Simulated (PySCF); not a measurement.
## Bond energies at r²SCAN/def2-TZVPP beside a composite method

PySCF, lowest determinants of a PBE0 search. The composite is CCSD(T) extrapolated to the basis-set limit from two correlation-consistent sets, with core-valence (CV) and scalar-relativistic (SR) terms as its label shows; it has no spin–orbit coupling and nothing beyond (T).

| species | state (unpaired electrons) | De r²SCAN (eV) | De composite (eV) | composite | dissociates to |
| --- | --- | --- | --- | --- | --- |
| O2 | triplet (π ↑↑) | 5.63 | 5.19 | CCSD(T)/CBS(TQ)+CV+SR | O + O |
| AtCl | singlet (closed shell) | 2.34 | 2.36 | CCSD(T)/CBS(TQ)+CV | At + Cl |
| BrF | singlet (closed shell) | 2.72 | 2.72 | CCSD(T)/CBS(TQ)+CV | Br + F |
| BeCl | doublet (σ ↑) | 4.42 | 4.00 | CCSD(T)/CBS(TQ)+CV+SR | Be + Cl |
| TlF | singlet (closed shell) | 5.21 | 5.24 | CCSD(T)/CBS(DT)+CV | Tl + F |
| SrF | doublet (σ ↑) | 5.78 | 5.51 | CCSD(T)/CBS(DT)+CV | Sr + F |
| CBr | doublet (π ↑) | 3.78 | 3.56 | CCSD(T)/CBS(TQ)+CV | C + Br |
| NaN | triplet (π ↑↑) | 1.08 | 0.97 | CCSD(T)/CBS(DT)+CV+SR | Na + N |

Question: Does r²SCAN bind more or less than the composite, by how much on average, and where is the difference largest?

Answer: r²SCAN/def2-TZVPP binds more on average, method and basis taken together: the mean signed difference is +0.18 eV and the mean absolute one 0.19 eV; it is largest for O2 (+0.44 eV).

The molecules are drawn from runs that passed checks on state, spin purity and fit, so the hardest cases are missing and the errors look smaller than over all diatomics.

Correlated steps freeze the inner cores (2 to 15 orbitals); shallow outer-core shells are correlated. Spin–orbit coupling is left out, which matters for elements this heavy, above all for dissociation energies. Where the molecule has an RHF reference, its open-shell atoms are computed with UHF. The CCSD T1 diagnostic is raised in NaN, a sign that a single reference may not be enough there. States were picked by a PBE0 search and need not be the measured ground states.
